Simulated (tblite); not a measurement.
Computed values, GFN2-xTB/tblite, gas phase, harmonic and unscaled. This tight-binding method is rough: wavenumbers can miss measured ones by several per cent, in bad cases by 10 to 20. Modes of hydrogen on silicon can be 10 to 20 % off. One conformer each. Thermal functions are those of the rigid rotor and harmonic oscillator, without mixing of conformers.

Question: Order these by their heat capacity Cp at 500 K, highest first (cal/(mol K)).
A. `COC(=O)[C@@H]1CC=CCC1`
B. `FC([C@]12[C@@H]3[C@@H]4[C@H](C1)[C@@H]4[C@@H]32)F`
C. `s1cccc1[P@](O)(=O)C`
D. `O=C1C=C(C(F)(F)F)C(=O)O1`
E. `C=C(C)[C@@H](C)C[SiH](F)F`
F. `C[C@@H](C[SiH3])C1[C@H](F)[C@H]1F`
G. `COc1pcsc1OC`

Answer: F (64.6), E (63.9), A (62.0), C (54.7), B (54.0), G (52.5), D (46.9).

```tsv
SMILES	atoms	mass (u)	symmetry number	modes under 300 cm⁻¹	ZPE (kcal/mol)	S translation (cal/(mol K))	S rotation	S vibration	S	Cp
C[C@@H](C[SiH3])C1[C@H](F)[C@H]1F	21	150.07	1	9	101.5	43.5	31.8	57.8	133.1	64.6
C=C(C)[C@@H](C)C[SiH](F)F	21	150.07	1	11	104.7	43.5	31.5	63.1	138.1	63.9
COC(=O)[C@@H]1CC=CCC1	22	140.08	1	7	115.5	43.3	31.2	54.7	129.2	62.0
C[P@](=O)(O)c1cccs1	16	161.99	1	8	69.3	43.8	31.3	50.0	125.0	54.7
FC(F)[C@]12C[C@H]3[C@@H]4[C@H]3[C@H]1[C@@H]42	18	142.06	1	3	87.1	43.4	30.5	36.2	110.1	54.0
COc1pcsc1OC	16	161.99	1	8	70.2	43.8	31.5	47.6	122.8	52.5
O=C1C=C(C(F)(F)F)C(=O)O1	12	165.99	1	6	35.8	43.8	31.6	42.9	118.3	46.9
```

Entropies and Cp are for 500 K and 1 bar.

Cost: 3 of the runs behind this (GFN2-xTB harmonic vibrations; inputs of 12 to 21 atoms) needed 0.59 to 1.5 s of wall time each, on one thread of Arm Neoverse N1 or Arm Neoverse V1. The hosts were shared, so the times are rough.
